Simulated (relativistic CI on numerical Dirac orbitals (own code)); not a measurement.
Line list: Forbidden lines, Hs XL

Calculated at this level of theory: Dirac-Coulomb-Breit CI, KLI orbitals optimised for each configuration, model QED, unscaled Slater integrals (own radial code, finite nucleus).

CI space (outside the closed core [Kr] 4d10 4f14): 5s²5p⁶5d, 5s²5p⁶5f, 5s²5p⁵5d², 5s²5p⁶5g, 5s²5p⁵5d5f, 5s²5p⁶6s, 5s5p⁶5d², 5s²5p⁶6p, 5s²5p⁵5d5g, 5s5p⁶5d5f, 5s²5p⁶6d, 5s²5p⁵5d6s, 5s5p⁶5d5g, 5s²5p⁶6f, 5s²5p⁵5d6p, 5s²5p⁶7s, 5s²5p⁶7p, 5s²5p⁶6g, 5s5p⁶5f6s, 5p⁶5d³, 5p⁵5d⁴, 5p⁵5d³5f, 5p⁶5d5f², 5p⁶5f³, 5p⁵5d²5f², 5p⁶5f²5g, 5p⁵5d5f³, 5p⁶5f²6s, 5s5p⁶5f², 5s5p⁵5f³. Double excitations out of closed p, d and f shells are left out; levels of such configurations are missing from the list, as are those of other unlisted configurations, and high levels can miss mixing partners. These lack a partner that the ground configuration has and come out too high: 5s²5p⁵5d5g, 5s²5p⁵5d6s, 5s²5p⁵5d6p, 5s²5p⁶6p, 5s²5p⁶6d.

```
λ vac (nm)                   Lower                    Upper  Type   A (s⁻¹)  log gf
    4.0705    5s²5p⁵5d² ⁴D°5/2 [8]  5s²5p⁵5d6s ⁴F°9/2 [139]    E2  4.67e+07   -3.94
    4.1064    5s²5p⁵5d² ⁴G°9/2 [9]  5s²5p⁵5d6s ⁴F°9/2 [139]    E2  8.25e+07   -3.68
    4.1095    5s²5p⁵5d² ²G°7/2 [6]  5s²5p⁵5d6s ²F°7/2 [132]    E2  1.28e+08   -3.59
    4.1151   5s²5p⁵5d² ⁴F°7/2 [10]  5s²5p⁵5d6s ⁴F°9/2 [139]    E2  8.24e+07   -3.68
    4.1182      5s²5p⁶5d ²D3/2 [1]      5s²5p⁶6s ²S1/2 [34]    E2  2.88e+08   -3.83
    4.1429   5s²5p⁵5d² ⁴P°5/2 [12]  5s²5p⁵5d6s ⁴F°9/2 [139]    E2  2.77e+07   -4.15
    4.1564  5s²5p⁵5d² ²H°11/2 [13]  5s²5p⁵5d6s ⁴F°9/2 [139]    E2  7.33e+07   -3.72
    4.6118  5s²5p⁵5d² ²H°11/2 [13]  5s²5p⁵5d6s ²F°7/2 [132]    E2  1.48e+08   -3.42
    4.6132  5s²5p⁵5d² ⁴G°11/2 [23]  5s²5p⁵5d6s ⁴F°9/2 [139]    E2  1.28e+08   -3.39
    4.6316      5s²5p⁶5d ²D5/2 [2]      5s²5p⁶6s ²S1/2 [34]    E2  2.98e+08   -3.72
    4.6572   5s²5p⁵5d² ²F°7/2 [25]  5s²5p⁵5d6s ⁴F°9/2 [139]    E2  1.78e+07   -4.24
    4.6839   5s²5p⁵5d² ⁴F°9/2 [26]  5s²5p⁵5d6s ⁴F°9/2 [139]    E2  2.35e+07   -4.11
    6.0039  5s²5p⁵5d5f ⁴I15/2 [81]  5s²5p⁵5d5f ²I13/2 [270]    M1  3.82e+07   -3.54
    6.0735  5s²5p⁵5d² ⁴G°11/2 [23]    5s²5p⁵5d² ²G°9/2 [93]    M1  3.95e+07   -3.66
    6.0901   5s²5p⁵5d² ²F°7/2 [25]    5s²5p⁵5d² ²F°5/2 [97]    M1  3.06e+07   -3.99
    6.1599  5s²5p⁵5d² ²H°11/2 [13]    5s²5p⁵5d² ²H°9/2 [55]    E2  6.14e+06   -4.46
    6.1599  5s²5p⁵5d² ²H°11/2 [13]    5s²5p⁵5d² ²H°9/2 [55]    M1  3.86e+07   -3.66
    6.1967   5s²5p⁵5d² ⁴F°9/2 [26]    5s²5p⁵5d² ²G°9/2 [93]    M1  1.91e+07   -3.96
    6.3718   5s²5p⁵5d² ²G°9/2 [19]    5s²5p⁵5d² ²H°9/2 [55]    E2  7.15e+06   -4.36
    6.3718   5s²5p⁵5d² ²G°9/2 [19]    5s²5p⁵5d² ²H°9/2 [55]    M1  1.77e+07   -3.97
```

Terms are leading LS components. Brackets give the number of a level in order of energy, since labels repeat. The list gives strong lines, with weight on those to low levels, among the lowest 400 of 7543 levels, so that lines to higher ones, which can be the strongest, are missing. Levels whose partners in the same complex of configurations lie outside the list can be far off, and so can their lines. Rates are taken at the computed energies, electric ones in the length gauge.

At this charge energies of transitions that change n are usually good to better than 1 %, and those within a shell (Δn = 0) to a few per cent.

LS names give the leading component of a level, which can be under half, so a name can repeat, a term be missing and a line seem to break the LS rules.

Time and hardware: the calculation behind this took 15 s on one thread of Arm Neoverse V1. The host was shared with other jobs.
